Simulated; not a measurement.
F2Sc, charge +1, quintet, geometry from GFN2-xTB of the parent state (such geometries of metal compounds can be far from the true shape) (the multiplicity is a formal guess); BLYP/def2-SVP run with an electronic-structure code.

The program was given this input:
Input:
```yaml
crystal:
  periodic: [false, false, false]
  atoms:
    - {symbol: Sc, position_ang: [0.28637598, 0.13181402, 0.09608983]}
    - {symbol: F, position_ang: [-0.53787985, 1.05786481, -1.16690985]}
    - {symbol: F, position_ang: [-0.13033078, -1.36543086, 0.94270025]}
basis:
  gaussian:
    orbitals: def2-SVP
hamiltonian:
  xc: blyp
total_charge: 1
magnetization: {spin_polarized: true, initial_magnetization: 4}
```

What the program printed (banner, timings and long lists left out):

```
Functional definition: BLYP
678 factors; their error is unknown
mean field evaluation 1: about -26100.8912 eV, gradient 3.9e1 eV
mean field evaluation 2: about -26096.2954 eV, gradient 5.1e1 eV
mean field evaluation 4: about -26108.3149 eV, gradient 3.8e0 eV
mean field evaluation 8: about -26108.3146 eV, gradient 3.8e0 eV
mean field evaluation 16: about -26108.3548 eV, gradient 5.7e-3 eV
mean field evaluation 32: about -26108.4313 eV, gradient 1.5e-2 eV
mean field evaluation 64: about -26107.0632 eV, gradient 2.0e0 eV
mean field evaluation 96: about -26108.4313 eV, gradient 5.8e-2 eV
mean field evaluation 128: about -26108.3481 eV, gradient 2.5e-1 eV
mean field evaluation 160: about -26108.4282 eV, gradient 2.1e-1 eV
mean field evaluation 192: about -26108.1469 eV, gradient 4.0e-1 eV
mean field evaluation 224: about -26108.4314 eV, gradient 2.5e-1 eV
mean field evaluation 256: about -26108.1981 eV, gradient 8.2e-1 eV
mean field evaluation 288: about -26108.4555 eV, gradient 1.1e0 eV
mean field evaluation 320: about -26108.4218 eV, gradient 9.8e-1 eV
mean field evaluation 352: about -26106.4394 eV, gradient 7.6e0 eV
mean field evaluation 384: about -26108.4290 eV, gradient 2.6e-1 eV
mean field evaluation 416: about -26108.4317 eV, gradient 7.9e-3 eV
mean field evaluation 448: about -26108.4353 eV, gradient 1.4e-1 eV
mean field evaluation 480: about -26108.4301 eV, gradient 2.0e-1 eV
mean field -26108.43159646 eV, -959.4671642395 hartree, gradient 1.2e-6 eV, S^2 6.003371; 21 other end points of the search recorded, 0 dependent functions left out
reference -26108.43189578 eV, -959.4671752392 hartree; 21, 17 occupied and 38, 42 virtual orbitals, 678 factors
Total energy: -26108.43189578 eV, -959.4671752392 hartree
```
